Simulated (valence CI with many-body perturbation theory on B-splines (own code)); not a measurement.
**Forbidden lines of Fr37+**

Level of theory: configuration interaction combined with many-body perturbation theory (CI+MBPT): four valence electrons over a frozen Dirac-Fock core [Kr] 4d10, radial functions for each j: 8 s, 8 p, 9 d, 9 f, 6 g, 3 h, 2 i, with the one-electron correlation potential Σ1, the two-electron term Σ2, the three-electron term Σ3, Breit, model QED; selected CI, second order for the rest, scaled by the run's own slope (own B-spline code, finite nucleus).

No measured spectrum was set against this ion. As an estimate, large intervals hold to a few tenths of a per cent, small ones and those within an open d or f shell to about a per cent. Core correlation moves these levels by up to 6900 cm⁻¹, and in measured spectra 5 to 20 % of such shifts remained as error; rates that hang on mixing are uncertain with them. Only levels of the ground parity were solved; by the run's estimate the other parity begins above the list, which can be wrong where configurations are misplaced.

Lines 51 to 100 of 120 in falling wavelength, among levels below 283260 cm⁻¹, chosen from the decays that carry over 1 % of a level's rate. Wavelengths and rates use the calculated energies. Electric multipoles are in the length gauge, E1 and E2 with the static RPA response of the core. S is in atomic units (e²a₀⁴ for E2 and M2, e²a₀⁶ for E3), for M1 in squared Bohr magnetons. Weak lines are less certain than strong ones. Lines between different terms over intervals too small for the method are left out, as are lines whose strength nearly cancels. Where a level lies close to another of its J and parity, the split of strength between their lines is uncertain.

Levels are named by their leading jj configuration (3d3/2^4 stands for four electrons in 3d with j = 3/2), which in mixed levels can hold well under half, so a name can repeat and another be missing. Letters in brackets count levels of one name in rising energy.

```tsv
λ vac (Å)	Upper	Lower	Type	A (s⁻¹)	S (a.u.)
1466	(4f5/2^2 4f7/2^2) J=7 [a]	(4f5/2^3 4f7/2) J=6 [a]	M1	6.66e+03	1.17e+01
1443	(4f5/2^2 4f7/2^2) J=4 [b]	(4f5/2^3 4f7/2) J=5 [b]	M1	1.20e+03	1.20e+00
1441	(4f5/2^2 4f7/2^2) J=4 [a]	(4f5/2^3 4f7/2) J=3 [a]	M1	2.25e+03	2.24e+00
1421	(4f5/2^2 4f7/2^2) J=5 [c]	(4f5/2^3 4f7/2) J=5 [b]	M1	2.60e+03	3.04e+00
1408	(4f5/2^2 4f7/2^2) J=2 [a]	(4f5/2^3 4f7/2) J=2 [a]	M1	8.84e+02	4.58e-01
1402	(4f5/2^3 4f7/2) J=2 [b]	(4f5/2^4) J=2	M1	1.55e+03	7.91e-01
1394	(4f5/2^2 4f7/2^2) J=1	(4f5/2^3 4f7/2) J=2 [b]	M1	5.26e+03	1.58e+00
1389	(4f5/2^3 4f7/2) J=4 [c]	(4f5/2^3 4f7/2) J=3 [a]	M1	8.31e+02	7.44e-01
1378	(4f5/2^3 4f7/2) J=5 [b]	(4f5/2^3 4f7/2) J=5 [a]	M1	6.81e+02	7.27e-01
1373	(4f5/2^2 4f7/2^2) J=2 [b]	(4f5/2^3 4f7/2) J=3 [b]	M1	1.21e+02	5.80e-02
1363	(4f5/2^2 4f7/2^2) J=3 [a]	(4f5/2^3 4f7/2) J=2 [a]	M1	9.14e+03	6.00e+00
1355	(4f5/2^2 4f7/2^2) J=2 [a]	(4f5/2^3 4f7/2) J=3 [a]	M1	3.44e+03	1.59e+00
1345	(4f5/2^2 4f7/2^2) J=3 [b]	(4f5/2^3 4f7/2) J=2 [b]	M1	1.10e+03	6.94e-01
1321	(4f5/2^2 4f7/2^2) J=6 [b]	(4f5/2^3 4f7/2) J=5 [b]	M1	2.97e+03	3.29e+00
1312	(4f5/2^2 4f7/2^2) J=3 [a]	(4f5/2^3 4f7/2) J=3 [a]	M1	4.23e+03	2.48e+00
1294	(4f5/2^2 4f7/2^2) J=2 [b]	(4f5/2^3 4f7/2) J=2 [a]	M1	1.05e+03	4.21e-01
1276	(4f5/2^4) J=0	(4f5/2^4) J=2	E2	3.58e+00	1.08e-02
1259	(4f5/2^3 4f7/2) J=1 [b]	(4f5/2^3 4f7/2) J=1 [a]	M1	8.72e+01	1.94e-02
1258	(4f5/2^2 4f7/2^2) J=3 [b]	(4f5/2^3 4f7/2) J=3 [b]	M1	1.23e+03	6.37e-01
1248	(4f5/2^2 4f7/2^2) J=2 [b]	(4f5/2^3 4f7/2) J=3 [a]	M1	3.77e+02	1.36e-01
1192	(4f5/2^2 4f7/2^2) J=3 [b]	(4f5/2^3 4f7/2) J=2 [a]	M1	2.48e+02	1.09e-01
1177	(4f5/2^2 4f7/2^2) J=6 [a]	(4f5/2^3 4f7/2) J=5 [a]	M1	1.61e+04	1.26e+01
1176	(4f5/2^2 4f7/2^2) J=2 [a]	(4f5/2^3 4f7/2) J=1 [a]	M1	6.37e+03	1.92e+00
1168	(4f5/2^3 4f7/2) J=4 [a]	(4f5/2^4) J=4	M1	8.27e+03	4.40e+00
1168	(4f5/2^2 4f7/2^2) J=4 [a]	(4f5/2^3 4f7/2) J=4 [a]	M1	4.20e+03	2.23e+00
1154	(4f5/2^2 4f7/2^2) J=2 [c]	(4f5/2^3 4f7/2) J=2 [b]	M1	9.30e+02	2.65e-01
1153	(4f5/2^2 4f7/2^2) J=3 [b]	(4f5/2^3 4f7/2) J=3 [a]	M1	5.33e+02	2.12e-01
1150	(4f5/2^3 4f7/2) J=6 [b]	(4f5/2^3 4f7/2) J=7	M1	5.40e+02	3.96e-01
1136	(4f5/2^2 4f7/2^2) J=9	(4f5/2^3 4f7/2) J=8	M1	6.87e+03	7.09e+00
1134	(4f5/2^3 4f7/2) J=4 [c]	(4f5/2^3 4f7/2) J=4 [a]	M1	7.45e+03	3.62e+00
1119	(4f5/2^2 4f7/2^2) J=4 [b]	(4f5/2^3 4f7/2) J=3 [b]	M1	9.91e+02	4.63e-01
1107	(4f5/2^3 4f7/2) J=4 [b]	(4f5/2^3 4f7/2) J=5 [a]	M1	3.26e+02	1.48e-01
1095	(4f5/2^2 4f7/2^2) J=2 [b]	(4f5/2^3 4f7/2) J=1 [a]	M1	4.13e+03	1.00e+00
1089	(4f5/2^2 4f7/2^2) J=2 [c]	(4f5/2^3 4f7/2) J=3 [b]	M1	4.41e+03	1.06e+00
1083	(4f5/2^2 4f7/2^2) J=5 [a]	(4f5/2^3 4f7/2) J=6 [a]	M1	1.14e+03	5.88e-01
1082	(4f5/2^2 4f7/2^2) J=3 [a]	(4f5/2^3 4f7/2) J=4 [a]	M1	2.83e+02	9.31e-02
1077	(4f5/2^2 4f7/2^2) J=5 [a]	(4f5/2^3 4f7/2) J=4 [a]	M1	6.00e+03	3.06e+00
1049	(4f5/2^2 4f7/2^2) J=1	(4f5/2^3 4f7/2) J=1 [a]	M1	5.67e+03	7.27e-01
1041	(4f5/2^2 4f7/2^2) J=5 [b]	(4f5/2^3 4f7/2) J=4 [a]	M1	2.78e+03	1.28e+00
1039	(4f5/2^2 4f7/2^2) J=8 [b]	(4f5/2^3 4f7/2) J=7	M1	3.50e+03	2.48e+00
1039	(4f5/2^2 4f7/2^2) J=2 [c]	(4f5/2^3 4f7/2) J=2 [a]	M1	4.72e+03	9.81e-01
1035	(4f5/2^2 4f7/2^2) J=4 [b]	(4f5/2^3 4f7/2) J=3 [a]	M1	3.90e+03	1.44e+00
1013	(4f5/2^3 4f7/2) J=6 [b]	(4f5/2^3 4f7/2) J=6 [a]	M1	5.73e+02	2.87e-01
1010	(4f5/2^2 4f7/2^2) J=2 [c]	(4f5/2^3 4f7/2) J=3 [a]	M1	1.05e+03	2.01e-01
992.7	(4f5/2^2 4f7/2^2) J=2 [d]	(4f5/2^3 4f7/2) J=2 [a]	M1	2.80e+03	5.07e-01
982.1	(4f5/2^3 4f7/2) J=3 [a]	(4f5/2^4) J=4	M1	2.11e+03	5.18e-01
971.1	(4f5/2^2 4f7/2^2) J=3 [b]	(4f5/2^3 4f7/2) J=4 [a]	M1	4.10e+02	9.75e-02
921.5	(4f5/2^2 4f7/2^2) J=0 [a]	(4f5/2^3 4f7/2) J=1 [a]	M1	3.32e+03	9.64e-02
916.8	(4f5/2^3 4f7/2) J=3 [b]	(4f5/2^4) J=4	M1	1.00e+03	2.00e-01
906.8	(4f5/2^2 4f7/2^2) J=2 [c]	(4f5/2^3 4f7/2) J=1 [a]	M1	1.38e+03	1.91e-01
```

The calculation behind this took 4.6 min of wall time on one thread of Intel Xeon at 2.3 GHz. The host was shared, so the time is rough.
